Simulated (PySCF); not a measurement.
Compound: C₆H₁₀BN₃.
Numbering: `[NH2:1][B:2]([NH2:3])[NH:4][c:5]1[cH:6][cH:7][cH:8][cH:9][cH:10]1` (hydrogens: H11, H12 on N1; H13, H14 on N3; H15 on N4; H16 on C6; H17 on C7; H18 on C8; H19 on C9; H20 on C10)

Computed, not measured: PBE0-D3(BJ)/def2-SVP geometry optimisation, gas phase in PySCF 2.14.0.

Task: Give the optimised bond lengths and angles.

Result: 
```tsv
bond	length (Å)
N1–B2, B2–N3	1.422
B2–N4	1.452
N4–C5	1.384
C5–C6, C5–C10	1.408
C6–C7, C9–C10	1.391
C7–C8, C8–C9	1.394
N1–H11 and 3 like bonds	1.009
N4–H15	1.012
C6–H16, C10–H20	1.092
C7–H17, C9–H19	1.093
C8–H18	1.092
```

Bonds in one row agree within 0.01 Å and their mean is given. A selection of angles:
```tsv
angle	degrees
B2–N1–H11	122.6
B2–N1–H12	121.8
H11–N1–H12	113.7
N1–B2–N3	121.4
N1–B2–N4	121.3
N3–B2–N4	117.3
B2–N4–C5	131.0
B2–N4–H15	115.6
C5–N4–H15	113.0
N4–C5–C6	122.4
N4–C5–C10	119.9
C6–C5–C10	117.7
C5–C6–C7	120.6
C5–C6–H16	119.2
C7–C6–H16	120.2
C6–C7–C8	121.2
C6–C7–H17	118.9
C8–C7–H17	119.9
C7–C8–C9	118.6
C7–C8–H18	120.7
H13–N3–B2	122.2
H14–N3–B2	122.8
```

Torsions: N1–B2–N4–C5 -17° (synperiplanar); B2–N4–C5–C6 -21° (synperiplanar). The mirror-image conformer, all signs reversed, is as good.

The 3 B–N bonds span 1.420 Å (N1–B2, drawn single) to 1.452 Å (B2–N4, drawn single), a spread of 0.032 Å. B2 (three-coordinate boron) is planar (angles 121.4°, 121.3° and 117.3°, sum 360.0°, 0.01 Å off the plane of its three neighbours). N1 (boron-bound nitrogen) is almost planar (angles 122.6°, 121.8° and 113.7°, sum 358.2°, 0.09 Å off the plane of its three neighbours). Of the pairs four or more bonds apart, N1···H16 is among the closest relative to their van der Waals radii: 2.50 Å, 91 % of the sum of Bondi's values. The 6-membered ring C5–C6–C7–C8–C9–C10 has internal angles of 117.7° to 121.2°; it is planar, 0.00 Å rms from its mean plane, widest ring torsion 1°. N4 (boron-bound nitrogen) is planar (angles 131.0°, 115.6° and 113.0°, sum 359.6°, 0.05 Å off the plane of its three neighbours).

Point group: C1 (no symmetry element, even within 0.4 Å). Stationary, but not proved a minimum. The numbers are those of one conformer.

Time: 7.2 min wall; peak memory 0.79 GiB. Hardware: an Arm Neoverse N1 with one thread, no GPU (shared host). These figures are those of the optimisation.
